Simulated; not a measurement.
Reaction R1 → P1 + P2, each structure at its B3LYP-D3(BJ)/def2-TZVP stationary point, reached from a drawn start (curvature not checked).
R1, F4Ta (SMILES [F][Ta]([F])([F])[F]) (charge 0, multiplicity 2):
```xyz
5

Ta     0.000     0.000     0.000
F      1.249     0.617     1.255
F      1.249    -0.625    -1.251
F     -1.244     0.640    -1.248
F     -1.254    -0.632     1.243
```
P1, F3Ta (SMILES [F][Ta]([F])[F]) (charge 0, multiplicity 3, Z-matrix in Å and degrees):
```
Ta
F 1 1.8739
F 1 1.8930 2 132.17
F 1 1.9003 2 125.58 3 179.99
```
P2: F atom, charge 0, multiplicity 2.

P less R. No zero-point or thermal terms; open shells are unrestricted; no spin–orbit coupling. The spin states of the d-block species are the ones drawn and need not be the lowest.

Correlated levels freeze the cores. CBS(a, b) extrapolates the correlation energy as X⁻³ and adds the Hartree–Fock energy of set b.

Codes used: unnamed code (Gaussian basis) for Hartree–Fock, density functionals and correlated methods. Each number belongs to the level named beside it. Elements past Kr take the def2 small-core potentials, without spin–orbit coupling.

Task: What is the computed reaction energy (B2PLYP/def2-TZVPP)?

Result: 146.6 kcal/mol

Task: What is the computed reaction energy (MP2/CBS(def2-TZVPP, def2-QZVPP) + ΔCCSD(T)/def2-TZVPP)?

Result: 147.2 kcal/mol

Task: Estimate the reaction energy that SVWN5/def2-TZVPP returns for this input.

Result: 174.5 kcal/mol

The program is a quantum-chemistry and plane-wave code.
